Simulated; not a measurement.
Species: Pr6+. Configuration: [Kr] 4d10 5s1 5p6 (not the ground configuration). Calculated with a radial shooting solver on a logarithmic mesh with Libxc functionals: non-relativistic Kohn-Sham, PBE, spin-polarised, spherical densities, point nucleus; open shells are filled with parallel spins first (spin-orbit coupling, left out, can overturn this in heavy ions); relativity is left out, which matters for an element this heavy.

Normalised radial functions P(r) = r R(r), r in bohr:

| r | 4d up |
|---|---|
| 0.002218 | 0.0000 |
| 0.002911 | 0.0001 |
| 0.003852 | 0.0002 |
| 0.005056 | 0.0004 |
| 0.006637 | 0.0009 |
| 0.008711 | 0.0020 |
| 0.01153 | 0.0044 |
| 0.01513 | 0.0092 |
| 0.01986 | 0.0190 |
| 0.02628 | 0.0390 |
| 0.03449 | 0.0756 |
| 0.04527 | 0.1400 |
| 0.05942 | 0.2442 |
| 0.07862 | 0.3993 |
| 0.1032 | 0.5795 |
| 0.1355 | 0.7294 |
| 0.1792 | 0.7375 |
| 0.2352 | 0.4810 |
| 0.3088 | -0.0669 |
| 0.4053 | -0.7467 |
| 0.5363 | -1.2516 |
| 0.7039 | -1.2917 |
| 0.9239 | -0.9370 |
| 1.222 | -0.4701 |
| 1.605 | -0.1625 |
| 2.106 | -0.0345 |
| 2.765 | -0.0040 |
| 3.658 | -0.0002 |
| 4.801 | 0.0000 |

4d up: eigenvalue -205.27 eV, 1 radial node at r = 0.300 bohr, <r> = 0.705 bohr, 90 % of the charge inside 1.05 bohr.

Run time: the run behind this took 0.13 s (wall time) on one thread (processor not recorded).
